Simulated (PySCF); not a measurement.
A GIAO shielding run with PySCF 2.14 (density fitting, scalar relativity only through the core potential, gas phase) on ZrCp(NH2)3 (SMILES [NH2][Zr+]1234([NH2])([NH2])<-[cH]5[cH]->1[cH]->2[cH-]->3[cH]->45):

```
$ OMP_NUM_THREADS=1 python probes_run.py task.json out

{"job": {"kind": "nmr", "xc": "PBE0", "basis": {"default": "pcSseg-1", "Zr": "def2-TZVP"}}, "charge": 0, "multiplicity": 1}
Zr    -0.001694     0.008021    -0.667897
C     -1.222629    -0.001297     1.580009
C     -0.389138     1.147144     1.582810
C      0.955427     0.710605     1.597410
C      0.955445    -0.705952     1.585916
C     -0.391965    -1.144270     1.586578
H     -2.312445     0.000698     1.567274
H     -0.730971     2.181528     1.584737
H      1.838609     1.347944     1.597683
H      1.835699    -1.348875     1.585718
H     -0.725985    -2.180724     1.582625
N      1.865833     0.066767    -1.507712
H      2.084407     0.678209    -2.291519
H      2.730569    -0.367251    -1.195470
N     -0.976908     1.587868    -1.532382
H     -1.078521     2.550647    -1.222954
H     -1.586661     1.449616    -2.335963
N     -0.877221    -1.642437    -1.508890
H     -0.458924    -2.110660    -2.310255
H     -1.650507    -2.213421    -1.178376
```

Hardware: 1 thread of an Arm Neoverse V1, shared host. The job also computes population analyses, field gradients, ring-centre shieldings.

Question: How large is the calculation?

Answer: 74 electrons, 231 basis functions and 1228 auxiliary functions.

Question: How long does it take, and how much memory does it need?

Answer: 63 s of wall time, with 13 SCF cycles and 5 response iterations; peak memory 1.3 GiB. Times on a shared host scatter by some tens of per cent.

Question: And these other runs on the same molecule and hardware: GIAO shielding at B3LYP/pcSseg-1 (def2-TZVP on Zr)?

Answer: B3LYP/pcSseg-1 (def2-TZVP on Zr): 231 functions, 56 s.
